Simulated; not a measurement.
Reactions of CH₅FSn, SMILES `[CH3][SnH2][F]`.

Gas-phase electronic energies from the program, PBE0-D4/def2-TZVP geometries. CCSD(T)/CBS adds triple-zeta CCSD(T) − MP2 to the extrapolated MP2 energy (def2 sets, frozen cores). This one scheme is used for every species. def2 core potentials past Kr. For Sn outer-core shells are correlated without core-valence functions, which leaves a few kJ/mol of doubt a bond. One conformer a species, not always the lowest.

Task: Order these by ΔE at CCSD(T)/CBS, lowest first. (An estimate is asked.)
A. `[CH3][SnH2][F]` + H₂ → `[F][SnH3]` + CH₄
B. `[CH3][SnH2][F]` + `C[CH2][Al]([F])[F]` → `C[CH2][SnH2][F]` + `[CH3][Al]([F])[F]`
C. `[CH3][SnH2][F]` + `OC1=NB1` → `[OH][SnH2][F]` + `CC1=NB1`
D. `[CH3][SnH2][F]` + `CCO` → `CC[O][SnH2][CH3]` + H–F
E. `[CH3][SnH2][F]` + `[CH3][Al]([F])[C]#N` → `N#[C][SnH2][F]` + `[CH3][Al]([CH3])[F]`
F. `[CH3][SnH2][F]` + `C=N` → `C=[N][SnH2][CH3]` + H–F
G. `[CH3][SnH2][F]` + H₂S → `[F][SnH2][SH]` + CH₄

Result: G (-0.82 eV), C (-0.43 eV), A (-0.29 eV), B (-0.09 eV), D (+0.35 eV), E (+0.44 eV), F (+0.66 eV).

Largest T1 diagnostic: 0.014, for `N#[C][SnH2][F]`.

Wall-clock times of runs on species here: PBE0-D4/def2-TZVP vibrational analysis (18 runs), 0.15 s to 5.1 min each. They ran on 2 to 4 threads of various AMD EPYC and Arm Neoverse processors (where recorded). Some shared hosts; development build.
